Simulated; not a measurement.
The numbers below are computed, except where a source is named.
All-electron atom: Fl I in [Rn] 5f14 6d10 7s2 7p2 (a chosen configuration; the ground configuration is not known).

Code: a radial shooting solver on a logarithmic mesh with Libxc functionals. Model: Dirac Kohn-Sham, PBEsol, spin-unpolarised, spherical densities, point nucleus; open shells fill j = l - 1/2 first.

Energy parts (eV):
part                       energy
total                 -1359209.14
kinetic                2047138.35
electron-nucleus      -3866742.73
Hartree                 480052.36
exchange-correlation    -19657.11

Orbitals (lengths in bohr, moments of r in powers of bohr; r(90%) holds 90 % of the orbital's charge):
orbital  occ.  eigenvalue (eV)  r(90%)   <1/r>      <r^2>
1s1/2       2        -202909.0  0.0180   203.4  0.0001294
2s1/2       2        -41623.83  0.0626   54.75   0.001836
2p1/2       2        -40302.48  0.0527   54.21   0.001182
2p3/2       4        -28201.61  0.0713   29.37   0.002336
3s1/2       2        -11186.20   0.153   18.85    0.01226
3p1/2       2        -10609.82   0.146   18.62    0.01074
3p3/2       4        -7671.634   0.180   12.00    0.01676
3d3/2       4        -6885.677   0.159   11.90    0.01223
3d5/2       6        -6400.359   0.167   10.98    0.01373
4s1/2       2        -3221.645   0.317   7.926    0.05525
4p1/2       2        -2951.872   0.315   7.761    0.05377
4p3/2       4        -2109.682   0.377   5.519    0.07788
4d3/2       4        -1726.023   0.373   5.353    0.07365
4d5/2       6        -1594.153   0.389   5.024    0.08037
4f5/2       6        -1091.205   0.370   4.814    0.06837
4f7/2       8        -1052.179   0.378   4.692    0.07130
5s1/2       2        -850.2759   0.613   3.643     0.2124
5p1/2       2        -731.4973   0.628   3.508     0.2209
5p3/2       4        -486.9520   0.751   2.642     0.3159
5d3/2       4        -324.4887   0.804   2.442     0.3535
5d5/2       6        -290.6872   0.840   2.305     0.3861
6s1/2       2        -160.4259    1.24   1.626     0.8638
6p1/2       2        -117.2682    1.33   1.503     0.9848
5f5/2       6         -98.0088    1.00   1.948     0.5159
5f7/2       8         -90.6459    1.02   1.897     0.5408
6p3/2       4         -64.1229    1.66   1.131      1.528
6d3/2       4         -16.9387    2.23  0.8712      2.585
7s1/2       2         -13.5022    3.20  0.5928      5.436
6d5/2       6         -12.6797    2.44  0.8021      3.041
7p1/2       2          -4.9371    4.25  0.4608      9.102
7p3/2       0          -1.3231    6.97  0.2905      23.14

The highest occupied level is 7p1/2 at -4.937 eV. The density falls to 0.001 e/bohr^3 at r = 4.44 bohr.

The calculation behind this took 0.29 s of wall time on one thread (processor not recorded).
